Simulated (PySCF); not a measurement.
CBrF₂, charge +1, singlet, at a GFN2-xTB geometry (a state made from the parent by changing its charge). Base run: PBE/6-31G (PySCF).

Geometry (Å):
```xyz
4

F     -1.5570    -1.0121     0.0737
C     -0.8502     0.0271     0.0064
F     -1.4908     1.1053    -0.0984
Br     0.9295    -0.0286     0.0052
```
Charge +1, spin multiplicity 1.
All else is at PySCF's defaults.
Base energy -2810.49117 Eh.

Each row names what was changed in the base input (with any setting that the change needs).

```
change                                ΔE vs base (µEh)  SCF cycles        outcome
------------------------------------  ----------------  ----------  -------------
base                                               0.0          10      converged
diis_space = 2                                       -          50  not converged
conv_tol = 1e-4                                    0.3           7      converged
solver = newton                                    0.0           -      converged
solver = newton; init_guess = 1e                   0.0           -      converged
diis_space = 12                                    0.0          10      converged
diis_space = 4                                     0.0          10      converged
init_guess = vsap                                  0.0          12      converged
damp = 0.5; diis_start_cycle = 5                   0.0          13      converged
diis = off (with mf.max_cycle = 100)                 -         100  not converged
conv_tol = 1e-6                                    0.0           8      converged
conv_tol = 1e-7                                    0.0           8      converged
conv_tol_grad = 1e-3                               0.0          10      converged
```
